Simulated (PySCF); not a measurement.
Cl2CrO2, charge +1, doublet, at a GFN2-xTB geometry (such geometries of metal compounds can be far from the true shape) (the multiplicity is a formal guess).

Here is a job for PySCF.
```python
from pyscf import gto, scf, dft

mol = gto.M(
    atom='''
Cr    0.350137   -0.061119    0.112889
O     1.430549   -0.591872   -0.871559
O     0.778263    0.206308    1.583712
Cl   -0.365250    1.694613   -0.647934
Cl   -1.168502   -1.426886    0.153431
''',
    basis='def2-svp',
    charge=1,
    spin=1,
    verbose=4,
)

mf = dft.UKS(mol)
mf.xc = 'b3lyp'
mf = mf.density_fit(auxbasis='def2-universal-jkfit')
mf.kernel()
```

Task: What does this run give for the total energy, <S^2>, nuclear repulsion energy, number of basis functions, Mulliken (on the basis functions themselves) charges in atom order?

Result: 
- total energy: -2114.4529 Eh
- <S^2>: 0.833
- nuclear repulsion energy: 499.5373 Eh
- number of basis functions: 95
- Mulliken (on the basis functions themselves) charges in atom order: Cr1 0.68, O2 -0.15, O3 -0.15, Cl4 0.31, Cl5 0.31

These values belong to the state on which the SCF converged, which isn't shown to be the lowest.
